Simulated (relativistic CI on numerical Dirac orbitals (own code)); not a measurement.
Line list: Electric-dipole lines, Mt LXXXII

Method of calculation: Dirac-Coulomb-Breit CI, orbitals from a KLI potential per configuration, a model potential for QED, unscaled Slater integrals (own radial code, finite nucleus).

Configurations in the expansion (outside the closed core [Ne]): 3s2 3p6 3d10, 3s2 3p6 3d9 4s, 3s2 3p6 3d9 4p, 3s2 3p6 3d9 4d, 3s2 3p5 3d10 4s, 3s2 3p6 3d9 4f, 3s2 3p6 3d8 4s2, 3s2 3p5 3d10 4p, 3s2 3p6 3d8 4s 4p, 3s2 3p6 3d8 4s 4d, 3s2 3p6 3d9 5s, 3s2 3p5 3d10 4d, 3s2 3p6 3d8 4p2, 3s2 3p5 3d9 4s2, 3s2 3p5 3d10 4f, 3s2 3p6 3d9 5p, 3s2 3p6 3d8 4p 4d, 3s 3p6 3d10 4s, 3s2 3p6 3d9 5d, 3s2 3p5 3d9 4s 4p, 3s2 3p6 3d9 5f, 3s2 3p6 3d9 5g, 3s2 3p6 3d8 4d2, 3s2 3p5 3d9 4s 4d, 3s2 3p5 3d9 4p2, 3s 3p6 3d10 4p, 3s2 3p4 3d10 4s2, 3s2 3p6 3d9 6s, 3s 3p6 3d9 4s2, 3s2 3p5 3d10 5s, 3s2 3p6 3d9 6p, 3s2 3p5 3d9 4p 4d, 3s2 3p6 3d9 6d, 3s2 3p4 3d10 4s 4p, 3s 3p6 3d10 4d, 3s2 3p5 3d10 5p. Levels of other configurations are missing.

```tsv
λ vac (nm)	Lower	Upper	A (s⁻¹)	E lower (10³ cm⁻¹)	E upper (10³ cm⁻¹)
0.19603	3s2 3p6 3d10 1S_0 [1]	3s2 3p5 3d10 4d 1P°_1 [69]	7.64e+14	0.0	51012.7
0.20773	3s2 3p6 3d10 1S_0 [1]	3s2 3p6 3d9 4f 1P°_1 [59]	2.18e+15	0.0	48138.3
0.22105	3s2 3p6 3d10 1S_0 [1]	3s2 3p6 3d9 4f 1P°_1 [47]	1.90e+15	0.0	45238.6
0.25533	3s2 3p6 3d9 4s 3D_3 [2]	3s2 3p5 3d9 4s2 3F°_4 [227]	1.48e+14	30463.5	69628.0
0.48054	3s2 3p6 3d9 4d 3G_4 [18]	3s2 3p6 3d9 5f 3H°_5 [112]	1.11e+14	41024.2	61834.2
0.50552	3s2 3p6 3d9 4d 3G_5 [26]	3s2 3p6 3d9 5f 3H°_6 [117]	1.20e+14	42268.7	62050.5
0.54987	3s2 3p6 3d9 4f 3H°_4 [55]	3s2 3p6 3d9 5g 3I_5 [178]	2.06e+14	47818.3	66004.3
0.55030	3s2 3p6 3d9 4f 3H°_5 [36]	3s2 3p6 3d9 5g 3I_6 [128]	2.06e+14	44439.8	62611.7
0.55189	3s2 3p6 3d9 4f 3G°_4 [40]	3s2 3p6 3d9 5g 3H_5 [131]	1.75e+14	44523.8	62643.3
0.55903	3s2 3p6 3d9 4f 3H°_6 [41]	3s2 3p6 3d9 5g 3I_7 [134]	2.08e+14	44828.3	62716.4
0.55981	3s2 3p6 3d9 4f 3H°_5 [61]	3s2 3p6 3d9 5g 3I_6 [184]	2.08e+14	48249.9	66113.1
0.56082	3s2 3p6 3d9 4f 3F°_4 [44]	3s2 3p6 3d9 5g 3G_5 [139]	1.72e+14	44919.1	62750.2
0.56150	3s2 3p6 3d9 4f 3G°_5 [45]	3s2 3p6 3d9 5g 3H_6 [138]	1.87e+14	44940.1	62749.5
1.1028	3s2 3p6 3d9 4p 3P°_2 [4]	3s2 3p6 3d9 4d 3P_1 [21]	3.29e+13	32048.4	41116.6
1.1033	3s2 3p6 3d9 4p 3P°_2 [4]	3s2 3p6 3d9 4d 3D_2 [20]	1.79e+13	32048.4	41112.2
1.1143	3s2 3p6 3d9 4p 3F°_2 [8]	3s2 3p6 3d9 4d 3G_3 [33]	2.24e+13	35420.4	44394.6
1.1155	3s2 3p6 3d9 4p 3F°_3 [5]	3s2 3p6 3d9 4d 3G_4 [18]	2.22e+13	32059.2	41024.2
1.1802	3s2 3p6 3d9 4s 3D_3 [2]	3s2 3p6 3d9 4p 3D°_3 [13]	1.11e+13	30463.5	38936.6
1.1900	3s2 3p6 3d9 4s 3D_2 [7]	3s2 3p6 3d9 4p 3F°_3 [24]	1.94e+13	33860.3	42263.4
1.1906	3s2 3p6 3d9 4s 3D_3 [2]	3s2 3p6 3d9 4p 3F°_4 [12]	1.93e+13	30463.5	38862.8
```

Terms are leading LS components. Brackets give the number of a level in order of energy, since labels repeat. The list gives strong lines, with weight on those to low levels, without lines whose two gauges differ by over a factor of 2.5, among the lowest 400 of 2323 levels, so that lines to higher ones, which can be the strongest, are missing. Levels whose partners in the same complex of configurations lie outside the list can be far off, and so can their lines. Rates are taken at the computed energies, electric ones in the length gauge.

At this charge energies of transitions that change n are usually good to better than 1 %, and those within a shell (Δn = 0) to a few per cent.

Task: From the table, what is the radiative lifetime of 3s2 3p5 3d10 4d 1P°_1?

Result: The listed rates from this level add up to about 7.64e+14 s⁻¹, 99 % of its decay; with all channels τ = 1.29e-15 s.

LS names give the leading component of a level, which can be under half, so a name can repeat, a term be missing and a line seem to break the LS rules.

Time and hardware: the calculation behind this needed 4.3 s (wall time) on one thread (processor not recorded).
